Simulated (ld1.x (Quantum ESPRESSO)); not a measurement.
# Building the ultrasoft potential for Sc (LDA (PZ), scalar-relativistic).

ld1.x (Quantum ESPRESSO) 7.5 was run on this input:

```
&input
   title='Sc', zed=21., rel=1, dft='PZ', iswitch=3,
   config='[Ar] 3d1 4s1.5 4p0',
   nld=3, rlderiv=3.00, eminld=-6.0, emaxld=5.0, deld=0.02
 /
 &inputp
   pseudotype=3, tm=.true., lloc=-2, rcloc=2.00,
   nlcc=.false.,
   file_pseudopw='Sc.UPF', file_wfcaegen='ae.wfc', file_wfcncgen='nc.wfc', file_beta='beta', file_chi='chi', file_wfcusgen='us.wfc'
 /
6
3S  1  0   2.00   0.00  1.40  1.45  0.0
4S  2  0   1.50   0.00  1.40  1.45  0.0
3P  2  1   6.00   0.00  1.70  2.10  0.0
4P  3  1   0.00   0.00  1.70  2.10  0.0
3D  3  2   1.00   0.00  2.25  2.75  0.0
3D  3  2   0.00   1.10  2.25  2.75  0.0
 &test
   configts(1)='3s2 3p6 3d1 4s1.5 4p0'
 /
```

Command:

```bash
ld1.x < Sc.in > Sc.out
```

Output (shortened: banner, matrices, multipoles, cross overlaps and the repeated all-electron block are left out):

```
Program LD1 v.7.5
     --------------------------- All-electron run ----------------------------

     Sc
     scalar relativistic calculation

     atomic number is 21.00
     dft =PZ   lsd =0 sic =0 latt =0  beta=0.20 tr2=1.0E-14
     Exchange-correlation= PZ
                           (   1   1   0   0   0   0   0)
     mesh =1173 r(mesh) = 100.03074 a.u. xmin = -7.00 dx = 0.01250
     1 Ry =  13.60569312 eV, c = 137.03599908

     n l     nl                  e(Ry)          e(Ha)          e(eV)
     1 0     1S 1( 2.00)      -322.5540      -161.2770     -4388.5706
     2 0     2S 1( 2.00)       -35.0083       -17.5042      -476.3123
     2 1     2P 1( 6.00)       -28.7666       -14.3833      -391.3890
     3 0     3S 1( 2.00)        -4.2675        -2.1337       -58.0616
     3 1     3P 1( 6.00)        -2.7131        -1.3566       -36.9142
     3 2     3D 1( 1.00)        -0.4896        -0.2448        -6.6615
     4 0     4S 1( 1.50)        -0.5172        -0.2586        -7.0369
     4 1     4P 1( 0.00)        -0.2863        -0.1431        -3.8949

     final scf error:  4.5E-15 reached in  42 iterations

     Etot =   -1524.426614 Ry,    -762.213307 Ha,  -20740.880703 eV

     Ekin =    1535.109184 Ry,     767.554592 Ha,   20886.224463 eV
     Encl =   -3620.050160 Ry,   -1810.025080 Ha,  -49253.291571 eV
     Eh   =     634.539258 Ry,     317.269629 Ha,    8633.346412 eV
     Exc  =     -74.024895 Ry,     -37.012448 Ha,   -1007.160007 eV

     normalization and overlap integrals

     s(1S/1S) =  1.000000  <r> =   0.0732  <r2> =    0.0072  r(max) =   0.0476
     s(2S/2S) =  1.000000  <r> =   0.3446  <r2> =    0.1405  r(max) =   0.2845
     s(2P/2P) =  1.000000  <r> =   0.3082  <r2> =    0.1174  r(max) =   0.2329
     s(3S/3S) =  1.000000  <r> =   1.0770  <r2> =    1.3402  r(max) =   0.9213
     s(3P/3P) =  1.000000  <r> =   1.1702  <r2> =    1.6171  r(max) =   0.9685
     s(3D/3D) =  1.000000  <r> =   1.7719  <r2> =    4.1956  r(max) =   1.0974
     s(4S/4S) =  1.000000  <r> =   3.4933  <r2> =   13.9305  r(max) =   2.9831
     s(4P/4P) =  1.000000  <r> =   4.4258  <r2> =   22.4910  r(max) =   3.7359

     ------------------------ End of All-electron run ------------------------

     --------------------- Generating US pseudopotential ---------------------

      Generating local potential from pseudized AE potential:
      Matching radius rcloc =   2.0000
      Enforcing V''(0)=0 (lloc=-2)

      Local pseudo, rcloc= 2.025 Estimated cut-off energy=     7.72 Ry

      Wfc   3S  rcut= 1.392  Using Troullier-Martins method
      Wfc-us  3S rcutus= 1.463  Estimated cut-off energy=    24.01 Ry

      Wfc   4S  rcut= 1.392  Using Troullier-Martins method
      Wfc-us  4S rcutus= 1.463  Estimated cut-off energy=    44.05 Ry

      Wfc   3P  rcut= 1.700  Using Troullier-Martins method
      Wfc-us  3P rcutus= 2.076  Estimated cut-off energy=    19.76 Ry

      Wfc   4P  rcut= 1.700  Using Troullier-Martins method
      Wfc-us  4P rcutus= 2.076  Estimated cut-off energy=    37.52 Ry

      Wfc   3D  rcut= 2.238  Using Troullier-Martins method
      Wfc-us  3D rcutus= 2.733  Estimated cut-off energy=    15.60 Ry

      Wfc   3D  rcut= 2.238  Using Troullier-Martins method
      Wfc-us  3D rcutus= 2.733  Estimated cut-off energy=    14.09 Ry

       Warning: n=3, l=2 expected 0 nodes, found 1
       Setting wfc to zero for this iteration
       (This warning will only be printed once per wavefunction)

       Zero norm: self consistency problem; state:  3 (l=  2, j=0.0)

     ------------------- End of pseudopotential generation -------------------

     Computing logarithmic derivative in   3.00191

       Warning: n=1, l=0 expected 0 nodes, found 1
       Setting wfc to zero for this iteration
       (This warning will only be printed once per wavefunction)

       Warning: n=2, l=1 expected 0 nodes, found 1
       Setting wfc to zero for this iteration
       (This warning will only be printed once per wavefunction)

     Computing logarithmic derivative in   3.00191
     Computing the partial wave expansion
     R is outside the sphere for l=    0 j= 0.00
     R is outside the sphere for l=    0 j= 0.00
     R is outside the sphere for l=    1 j= 0.00
     R is outside the sphere for l=    1 j= 0.00
     R is outside the sphere for l=    2 j= 0.00
     R is outside the sphere for l=    2 j= 0.00

     ---------------------- Testing the pseudopotential ----------------------

     Sc
     scalar relativistic calculation

     atomic number is 21.00   valence charge is 11.00
     dft =PZ   lsd =0 sic =0 latt =0  beta=0.20 tr2=1.0E-14
     mesh =1173 r(mesh) = 100.03074 xmin = -7.00 dx = 0.01250

     n l     nl             e AE (Ry)        e PS (Ry)    De AE-PS (Ry)
     1 0     3S   1( 2.00)       -4.26745       -4.00009       -0.26736  !
     2 1     3P   1( 6.00)       -2.71314       -2.45969       -0.25345  !
     3 2     3D   1( 1.00)       -0.48961       -0.31362       -0.17599  !
     2 0     4S   1( 1.50)       -0.51720       -0.02162       -0.49558  !
     3 1     4P   1( 0.00)       -0.28627       -0.19697       -0.08930  !

     eps = 3.2E-15  iter =148

     Etot =   -1524.426614 Ry,    -762.213307 Ha,  -20740.880703 eV
     Etotps =   -81.079925 Ry,     -40.539962 Ha,   -1103.148572 eV

     Ekin =      19.043648 Ry,       9.521824 Ha,     259.102037 eV
     Encl =    -138.107006 Ry,     -69.053503 Ha,   -1879.041544 eV
     Ehrt =      61.297654 Ry,      30.648827 Ha,     833.997075 eV
     Ecxc =     -10.665602 Ry,      -5.332801 Ha,    -145.112910 eV
     Epseu=     -12.648619 Ry,      -6.324310 Ha,    -172.093230 eV

     ---------------------- End of pseudopotential test ----------------------
```

Generation and configuration tests took about 3.7 s on one core of a shared server CPU.
